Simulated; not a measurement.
Starting geometry of a relaxation: C3H10Ga2 (intended: SMILES [CH3][GaH][C@@H](C)[GaH2]), torsions set: C1-Ga2-C3-Ga5 = 120 deg, H6-C1-Ga2-C3 = 120 deg, Ga2-C3-C4-H11 = -60 deg.

```xyz
15

C      1.1438    -1.5273     1.4707
Ga    -0.4895    -0.5162     1.0478
C     -0.4866     0.9953    -0.2506
C      0.9049     1.1758    -0.7668
Ga    -1.7418     0.5165    -1.6990
H      1.3911    -1.4611     2.5429
H      1.0622    -2.6063     1.2144
H      1.9966    -1.0921     0.9038
H     -1.8279    -1.0556     1.4783
H     -0.8214     1.9089     0.2656
H      1.5609     1.4017     0.1112
H      1.2600     0.2944    -1.3195
H      0.9603     2.0800    -1.4135
H     -1.6075    -0.9034    -2.3114
H     -3.3051     0.7893    -1.2741
```
Charge 0, spin multiplicity 1.

Problem. Does this structure survive relaxation with PBE0/def2-TZVP, restricted, and what comes out?

Solution. After 33 energy evaluations the energy has fallen by 18.3 kcal/mol and the intended bonds are there. The end point (C1): minimum. The set torsions now read 118, 126, -51°.

Final geometry:
Bond lengths (Å): C1–Ga2 1.971, C1–H6 1.093, C1–H7 1.094, C1–H8 1.091, Ga2–C3 1.980, Ga2–H9 1.579, C3–C4 1.531, C3–Ga5 1.964, C3–H10 1.101, C4–H11 1.095, C4–H12 1.093, C4–H13 1.095, Ga5–H14 1.576, Ga5–H15 1.573; angles (°): Ga2–C1–H6 110.3, Ga2–C1–H7 109.5, Ga2–C1–H8 112.9, H6–C1–H7 106.8, H6–C1–H8 108.8, H7–C1–H8 108.4, C1–Ga2–C3 121.2, C1–Ga2–H9 120.0, C3–Ga2–H9 118.8, Ga2–C3–C4 114.1, Ga2–C3–Ga5 109.5, Ga2–C3–H10 101.5, C4–C3–Ga5 114.9, C4–C3–H10 112.3, Ga5–C3–H10 103.2, C3–C4–H11 112.7, C3–C4–H12 111.4, C3–C4–H13 112.4, H11–C4–H12 106.7, H11–C4–H13 106.7, H12–C4–H13 106.5, C3–Ga5–H14 119.3, C3–Ga5–H15 120.7, H14–Ga5–H15 119.9.

Bonds are judged by distance (1.2 times the sum of covalent radii, 1.32 for bridging hydrogen, 1.5 where pieces are held stiffly; atoms across a flat four-ring of two O, N, S or halogen bridges, and doubly bridged s-block atoms, are not joined).

The first relaxation and Hessian took very roughly 30 core-minutes.
